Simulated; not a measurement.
These are B3LYP-D3(BJ)/def2-TZVP in values and carry that method's errors. No frequencies were computed at this level; a stability line speaks of the orbitals, not of the geometry.

Input:
```yaml
crystal:
  periodic: [false, false, false]
  atoms:
    - { symbol: C, position_ang: [1.19579, 0.058817, -0.121251] }
    - { symbol: N, position_ang: [0.064771, -0.739594, 0.103051] }
    - { symbol: C, position_ang: [-1.190825, -0.115354, 0.129753] }
    - { symbol: H, position_ang: [0.983976, 1.123738, -0.301543] }
    - { symbol: H, position_ang: [1.755633, -0.353109, -0.970078] }
    - { symbol: H, position_ang: [1.868178, -0.031901, 0.742366] }
    - { symbol: H, position_ang: [-1.812613, -0.53973, -0.669953] }
    - { symbol: H, position_ang: [-1.167266, 0.979846, 0.022645] }
    - { symbol: H, position_ang: [-1.697645, -0.382715, 1.065011] }
basis:
  gaussian: { orbitals: def2-tzvp }
hamiltonian:
  xc: b3lyp
  dispersion: d3bj
relax:
  max_steps: 150
magnetization:
  spin_polarized: true
  initial_magnetization: 1
```

Output:

```
[...]
Functional definition: B3LYP
779 factors; their error is unknown
mean field evaluation 1: about -3653.8983 eV, gradient 4.0e1 eV
mean field evaluation 2: about -3649.1229 eV, gradient 5.0e1 eV
mean field evaluation 4: about -3661.5603 eV, gradient 3.2e0 eV
mean field evaluation 8: about -3661.5926 eV, gradient 4.5e-2 eV
mean field evaluation 16: about -3661.5926 eV, gradient 2.9e-5 eV
mean field -3661.59256878 eV, -134.5610449862 hartree, gradient 2.9e-5 eV, S^2 0.754370; 0 other end points of the search recorded, 0 dependent functions left out
reference -3661.59281067 eV, -134.5610538754 hartree; 13, 12 occupied and 116, 117 virtual orbitals, 779 factors
relax step   1: F+E_penalty+E_count = -3661.79435586 eV  Δ(F+E_penalty+E_count) = +0.000e0 eV  max|allowed force component| = 1.045e0 eV/Å  Δτ_max = 0.0000 Å  (30 SCF iters, accepted)
these checks for a lower state are left out or cut short: starts, cluster_reference, orbital_swaps, neighbouring_geometries, increment
779 factors; their error is unknown
mean field -3661.61759621 eV, -134.5619647272 hartree, gradient 2.1e-5 eV, S^2 0.754371; 0 other end points of the search recorded, 0 dependent functions left out
reference -3661.61783751 eV, -134.5619735946 hartree; 13, 12 occupied and 116, 117 virtual orbitals, 779 factors
relax step   2: F+E_penalty+E_count = -3661.81873243 eV  Δ(F+E_penalty+E_count) = -2.438e-2 eV  max|allowed force component| = 5.356e-1 eV/Å  Δτ_max = 0.0229 Å  (34 SCF iters, accepted)
these checks for a lower state are left out or cut short: starts, cluster_reference, orbital_swaps, neighbouring_geometries, increment
779 factors; their error is unknown
mean field -3661.62501406 eV, -134.5622373280 hartree, gradient 2.6e-5 eV, S^2 0.754349; 0 other end points of the search recorded, 0 dependent functions left out
reference -3661.62525434 eV, -134.5622461583 hartree; 13, 12 occupied and 116, 117 virtual orbitals, 779 factors
relax step   3: F+E_penalty+E_count = -3661.82612466 eV  Δ(F+E_penalty+E_count) = -7.392e-3 eV  max|allowed force component| = 1.251e-1 eV/Å  Δτ_max = 0.0241 Å  (34 SCF iters, accepted)
these checks for a lower state are left out or cut short: starts, cluster_reference, orbital_swaps, neighbouring_geometries, increment
779 factors; their error is unknown
mean field evaluation 32: about -3661.6319 eV, gradient 9.8e-4 eV
mean field -3661.62561508 eV, -134.5622594151 hartree, gradient 2.6e-5 eV, S^2 0.754338; 0 other end points of the search recorded, 0 dependent functions left out
reference -3661.62585509 eV, -134.5622682353 hartree; 13, 12 occupied and 116, 117 virtual orbitals, 779 factors
relax step   4: F+E_penalty+E_count = -3661.82667311 eV  Δ(F+E_penalty+E_count) = -5.484e-4 eV  max|allowed force component| = 1.948e-2 eV/Å  Δτ_max = 0.0075 Å  (34 SCF iters, accepted)
these checks for a lower state are left out or cut short: starts, cluster_reference, orbital_swaps, neighbouring_geometries, increment
779 factors; their error is unknown
mean field -3661.62615932 eV, -134.5622794157 hartree, gradient 1.5e-5 eV, S^2 0.754322; 0 other end points of the search recorded, 0 dependent functions left out
reference -3661.62639921 eV, -134.5622882315 hartree; 13, 12 occupied and 116, 117 virtual orbitals, 779 factors
relax step   5: F+E_penalty+E_count = -3661.82735625 eV  Δ(F+E_penalty+E_count) = -6.831e-4 eV  max|allowed force component| = 1.069e-1 eV/Å  Δτ_max = 0.0533 Å  (36 SCF iters, accepted)
these checks for a lower state are left out or cut short: starts, cluster_reference, orbital_swaps, neighbouring_geometries, increment
779 factors; their error is unknown
mean field -3661.62908422 eV, -134.5623869037 hartree, gradient 8.1e-6 eV, S^2 0.754309; 0 other end points of the search recorded, 0 dependent functions left out
reference -3661.62932381 eV, -134.5623957085 hartree; 13, 12 occupied and 116, 117 virtual orbitals, 779 factors
relax step   6: F+E_penalty+E_count = -3661.83058162 eV  Δ(F+E_penalty+E_count) = -3.225e-3 eV  max|allowed force component| = 1.339e-1 eV/Å  Δτ_max = 0.0730 Å  (37 SCF iters, accepted)
these checks for a lower state are left out or cut short: starts, cluster_reference, orbital_swaps, neighbouring_geometries, increment
779 factors; their error is unknown
mean field -3661.63138875 eV, -134.5624715936 hartree, gradient 1.4e-5 eV, S^2 0.754317; 0 other end points of the search recorded, 0 dependent functions left out
reference -3661.63162833 eV, -134.5624803981 hartree; 13, 12 occupied and 116, 117 virtual orbitals, 779 factors
relax step   7: F+E_penalty+E_count = -3661.83286507 eV  Δ(F+E_penalty+E_count) = -2.283e-3 eV  max|allowed force component| = 7.535e-2 eV/Å  Δτ_max = 0.0280 Å  (37 SCF iters, accepted)
these checks for a lower state are left out or cut short: starts, cluster_reference, orbital_swaps, neighbouring_geometries, increment
779 factors; their error is unknown
mean field evaluation 64: about -3661.6439 eV, gradient 5.0e-1 eV
mean field -3661.64606121 eV, -134.5630107965 hartree, gradient 1.5e-5 eV, S^2 0.754288; 0 other end points of the search recorded, 0 dependent functions left out
reference -3661.64629981 eV, -134.5630195650 hartree; 13, 12 occupied and 116, 117 virtual orbitals, 779 factors
relax step   8: F+E_penalty+E_count = -3661.84824698 eV  Δ(F+E_penalty+E_count) = -1.538e-2 eV  max|allowed force component| = 2.109e-1 eV/Å  Δτ_max = 0.2000 Å  (39 SCF iters, accepted)
these checks for a lower state are left out or cut short: starts, cluster_reference, orbital_swaps, neighbouring_geometries, increment
779 factors; their error is unknown
mean field -3661.63878291 eV, -134.5627433241 hartree, gradient 1.4e-5 eV, S^2 0.754290; 0 other end points of the search recorded, 0 dependent functions left out
reference -3661.63902169 eV, -134.5627520990 hartree; 13, 12 occupied and 116, 117 virtual orbitals, 779 factors
relax step   9: F+E_penalty+E_count = -3661.84185931 eV  Δ(F+E_penalty+E_count) = +6.388e-3 eV  max|allowed force component| = 5.433e-1 eV/Å  Δτ_max = 0.1423 Å  (41 SCF iters, rejected (line search))
these checks for a lower state are left out or cut short: starts, cluster_reference, orbital_swaps, neighbouring_geometries, increment
779 factors; their error is unknown
mean field -3661.65640546 eV, -134.5633909408 hartree, gradient 9.1e-6 eV, S^2 0.754250; 0 other end points of the search recorded, 0 dependent functions left out
reference -3661.65664357 eV, -134.5633996913 hartree; 13, 12 occupied and 116, 117 virtual orbitals, 779 factors
relax step  10: F+E_penalty+E_count = -3661.85921735 eV  Δ(F+E_penalty+E_count) = -1.097e-2 eV  max|allowed force component| = 1.472e-1 eV/Å  Δτ_max = 0.0711 Å  (37 SCF iters, accepted)
these checks for a lower state are left out or cut short: starts, cluster_reference, orbital_swaps, neighbouring_geometries, increment
779 factors; their error is unknown
mean field evaluation 96: about -3661.6677 eV, gradient 2.4e-5 eV
mean field -3661.66772004 eV, -134.5638067439 hartree, gradient 2.4e-5 eV, S^2 0.754213; 0 other end points of the search recorded, 0 dependent functions left out
reference -3661.66795716 eV, -134.5638154581 hartree; 13, 12 occupied and 116, 117 virtual orbitals, 779 factors
relax step  11: F+E_penalty+E_count = -3661.87167976 eV  Δ(F+E_penalty+E_count) = -1.246e-2 eV  max|allowed force component| = 1.031e-1 eV/Å  Δτ_max = 0.0997 Å  (36 SCF iters, accepted)
these checks for a lower state are left out or cut short: starts, cluster_reference, orbital_swaps, neighbouring_geometries, increment
779 factors; their error is unknown
mean field -3661.67216558 eV, -134.5639701145 hartree, gradient 1.5e-5 eV, S^2 0.754211; 0 other end points of the search recorded, 0 dependent functions left out
reference -3661.67240242 eV, -134.5639788183 hartree; 13, 12 occupied and 116, 117 virtual orbitals, 779 factors
relax step  12: F+E_penalty+E_count = -3661.87694293 eV  Δ(F+E_penalty+E_count) = -5.263e-3 eV  max|allowed force component| = 2.994e-1 eV/Å  Δτ_max = 0.1488 Å  (39 SCF iters, accepted)
these checks for a lower state are left out or cut short: starts, cluster_reference, orbital_swaps, neighbouring_geometries, increment
779 factors; their error is unknown
mean field -3661.68045761 eV, -134.5642748411 hartree, gradient 8.1e-6 eV, S^2 0.754167; 0 other end points of the search recorded, 0 dependent functions left out
reference -3661.68069410 eV, -134.5642835317 hartree; 13, 12 occupied and 116, 117 virtual orbitals, 779 factors
relax step  13: F+E_penalty+E_count = -3661.88557912 eV  Δ(F+E_penalty+E_count) = -8.636e-3 eV  max|allowed force component| = 2.303e-2 eV/Å  Δτ_max = 0.0543 Å  (37 SCF iters, accepted)
these checks for a lower state are left out or cut short: starts, cluster_reference, orbital_swaps, neighbouring_geometries, increment
779 factors; their error is unknown
mean field -3661.68089084 eV, -134.5642907620 hartree, gradient 1.7e-5 eV, S^2 0.754171; 0 other end points of the search recorded, 0 dependent functions left out
reference -3661.68112708 eV, -134.5642994437 hartree; 13, 12 occupied and 116, 117 virtual orbitals, 779 factors
relax step  14: F+E_penalty+E_count = -3661.88608140 eV  Δ(F+E_penalty+E_count) = -5.023e-4 eV  max|allowed force component| = 7.625e-3 eV/Å  Δτ_max = 0.0284 Å  (36 SCF iters, accepted)
these checks for a lower state are left out or cut short: starts, cluster_reference, orbital_swaps, neighbouring_geometries, increment
779 factors; their error is unknown
mean field -3661.68110073 eV, -134.5642984754 hartree, gradient 1.8e-5 eV, S^2 0.754176; 0 other end points of the search recorded, 0 dependent functions left out
reference -3661.68133691 eV, -134.5643071548 hartree; 13, 12 occupied and 116, 117 virtual orbitals, 779 factors
relax step  15: F+E_penalty+E_count = -3661.88626186 eV  Δ(F+E_penalty+E_count) = -1.805e-4 eV  max|allowed force component| = 2.706e-2 eV/Å  Δτ_max = 0.0389 Å  (36 SCF iters, accepted)
these checks for a lower state are left out or cut short: starts, cluster_reference, orbital_swaps, neighbouring_geometries, increment
779 factors; their error is unknown
mean field evaluation 128: about -3661.7006 eV, gradient 3.6e-1 eV
mean field -3661.68116116 eV, -134.5643006961 hartree, gradient 2.5e-5 eV, S^2 0.754173; 0 other end points of the search recorded, 0 dependent functions left out
reference -3661.68139732 eV, -134.5643093747 hartree; 13, 12 occupied and 116, 117 virtual orbitals, 779 factors
relax step  16: F+E_penalty+E_count = -3661.88634398 eV  Δ(F+E_penalty+E_count) = -8.212e-5 eV  max|allowed force component| = 1.119e-2 eV/Å  Δτ_max = 0.0040 Å  (37 SCF iters, accepted)
these checks for a lower state are left out or cut short: starts, cluster_reference, orbital_swaps, neighbouring_geometries, increment
779 factors; their error is unknown
mean field -3661.68120639 eV, -134.5643023580 hartree, gradient 1.3e-5 eV, S^2 0.754171; 0 other end points of the search recorded, 0 dependent functions left out
reference -3661.68144254 eV, -134.5643110365 hartree; 13, 12 occupied and 116, 117 virtual orbitals, 779 factors
relax step  17: F+E_penalty+E_count = -3661.88639242 eV  Δ(F+E_penalty+E_count) = -4.844e-5 eV  max|allowed force component| = 8.842e-4 eV/Å  Δτ_max = 0.0086 Å  (37 SCF iters, accepted)
these checks for a lower state are left out or cut short: starts, cluster_reference, orbital_swaps, neighbouring_geometries, increment
779 factors; their error is unknown
mean field -3661.68123803 eV, -134.5643035207 hartree, gradient 1.3e-5 eV, S^2 0.754172; 0 other end points of the search recorded, 0 dependent functions left out
reference -3661.68147420 eV, -134.5643121999 hartree; 13, 12 occupied and 116, 117 virtual orbitals, 779 factors
relax step  18: F+E_penalty+E_count = -3661.88643398 eV  Δ(F+E_penalty+E_count) = -4.155e-5 eV  max|allowed force component| = 8.426e-3 eV/Å  Δτ_max = 0.0215 Å  (36 SCF iters, accepted)
779 factors; their error is unknown
mean field evaluation 160: about -3661.7003 eV, gradient 3.9e-1 eV
mean field -3661.68123803 eV, -134.5643035207 hartree, gradient 1.8e-5 eV, S^2 0.754172; 1 other end points of the search recorded, 0 dependent functions left out
reference -3661.68147420 eV, -134.5643121999 hartree; 13, 12 occupied and 116, 117 virtual orbitals, 779 factors
Total energy: -3661.88667015 eV, -134.5718530121 hartree
Atom 0 at     1.187339     0.072699    -0.065102 Å, force     0.004403     0.001220     0.001375 eV/Å
Atom 1 at     0.113610    -0.434645     0.739474 Å, force     0.000445     0.000609    -0.002229 eV/Å
Atom 2 at    -1.170605    -0.136904     0.174175 Å, force    -0.008427     0.001140     0.001969 eV/Å
Atom 3 at     1.112048     1.164261    -0.188806 Å, force    -0.000906    -0.002601     0.000517 eV/Å
Atom 4 at     1.160534    -0.354327    -1.079635 Å, force    -0.000974     0.000144     0.000199 eV/Å
Atom 5 at     2.149799    -0.162811     0.388214 Å, force     0.003221     0.000239    -0.000857 eV/Å
Atom 6 at    -1.270130    -0.562714    -0.836460 Å, force     0.000488     0.001332     0.004216 eV/Å
Atom 7 at    -1.315230     0.949335     0.065882 Å, force    -0.000260    -0.002956    -0.001001 eV/Å
Atom 8 at    -1.967367    -0.534896     0.802260 Å, force     0.002010     0.000873    -0.004188 eV/Å
Dipole moment:    -0.047373     0.181246    -0.308504 e Å
```

Cost: very roughly 60 core-seconds.
